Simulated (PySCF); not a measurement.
C2H3FSe.
Structure used (PBE0-D3(BJ)/def2-SVP), in Å, numbered top down from 1:
```
atom  x, y, z in Å
F1    -1.013   -1.295    0.368
C2    -0.665   -0.039    0.007
C3     0.801    0.190   -0.062
Se4    2.050   -0.996    0.230
H5    -1.102    0.688    0.721
H6    -1.100    0.197   -0.986
H7     1.065    1.226   -0.329
```

The calculation used EOM-IP-CCSD/aug-cc-pVDZ in PySCF, restricted Hartree–Fock reference, frozen core, non-relativistic, gas phase, PBE0-D3(BJ)/def2-SVP geometry.

The vertical ionisation energies are 8.57, 10.66, 12.74, 13.47, 13.74, 16.43, 17.54, 17.58 eV.

Q: Which Hartree–Fock orbital leads each hole, and what is its Koopmans value −ε?

A: 
| leading hole (HF orbital) | Koopmans (eV) | EOM-IP-CCSD (eV) | change (eV) | one-hole share |
| --- | --- | --- | --- | --- |
| HOMO | 8.98 | 8.57 | -0.41 | 0.95 |
| HOMO-1 | 10.35 | 10.66 | +0.31 | 0.96 |
| HOMO-2 | 13.77 | 12.74 | -1.03 | 0.95 |
| HOMO-3 | 15.24 | 13.47 | -1.77 | 0.95 |
| HOMO-4 | 15.75 | 13.74 | -2.01 | 0.94 |
| HOMO-5 | 18.48 | 16.43 | -2.05 | 0.92 |
| HOMO-6 | 19.86 | 17.54 | -2.32 | 0.93 |
| HOMO-7 | 19.93 | 17.58 | -2.35 | 0.91 |

Q: Does the order of the lines follow the orbital energies?

A: Yes, no two lines change places. The corrections run from -2.35 to +0.31 eV, with a mean of -1.45 eV over the 8 lines; EOM-IP-CCSD lies above the Koopmans value for HOMO-1. Koopmans values leave out both the relaxation of the orbitals and the change in correlation energy.

Q: At what kinetic energies would He I light (21.22 eV) eject these electrons?

A: 12.65 eV (HOMO), 10.56 eV (HOMO-1), 8.48 eV (HOMO-2), 7.75 eV (HOMO-3), 7.48 eV (HOMO-4), 4.79 eV (HOMO-5), 3.68 eV (HOMO-6), 3.64 eV (HOMO-7).

Lines less than 0.15 eV apart could change places at a higher level. One root was sought for each valence orbital with −ε under 21 eV, eight at most, so deeper holes and satellites are missing; no vibrational structure.

One conformer stands for the species.

The PySCF run behind this (7 atoms in its input) needed 2.9 min on one thread of Arm Neoverse V1, with a peak memory of 1.9 GiB. The host was shared with other jobs, which can slow a run.
